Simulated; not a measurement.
Results of a calculation; reference values are marked as such.
Problem. The mean radii <r> (bohr) of the occupied orbitals of an atom or ion are listed with their occupations. Code: a radial shooting solver on a logarithmic mesh with Libxc functionals. Model: scalar-relativistic Kohn-Sham, PBE, spin-polarised, spherical densities, finite nucleus; Fermi nuclear charge, rms radius of each element as measured or else 0.836 A^(1/3) + 0.57 fm.

| orbital | occ. | <r> |
|---|---|---|
| 1s | 2 | 0.01143 |
| 2s | 2 | 0.04790 |
| 2p | 6 | 0.04633 |
| 3s | 2 | 0.1241 |
| 3p | 6 | 0.1312 |
| 3d | 10 | 0.1201 |
| 4s | 2 | 0.2658 |
| 4p | 6 | 0.2917 |
| 4d | 10 | 0.3012 |
| 4f | 14 | 0.2897 |
| 5s | 2 | 0.5354 |
| 5p | 6 | 0.6104 |
| 5d | 10 | 0.7020 |
| 6s | 2 | 1.173 |
| 6p | 6 | 1.502 |
| 5f | 14 | 0.9891 |
| 7s | 2 | 3.182 |

Name the element and its charge. Open shells, if any, are filled with parallel spins first.

Solution. Z = 103, lawrencium, charge +1: Lr+ in [Rn] 5f14 7s2. The 1s radius gives Z: for a bare nucleus <r> = (2 gamma + 1)/(2Z) with gamma = sqrt(1 - (Z/c)^2), 0.01126 bohr for Z = 103, and screening makes it slightly larger (0.01143 here). The occupations add up to 102, and the charge is Z minus that.

The run behind this took 0.48 s (wall time) on one thread (processor not recorded).
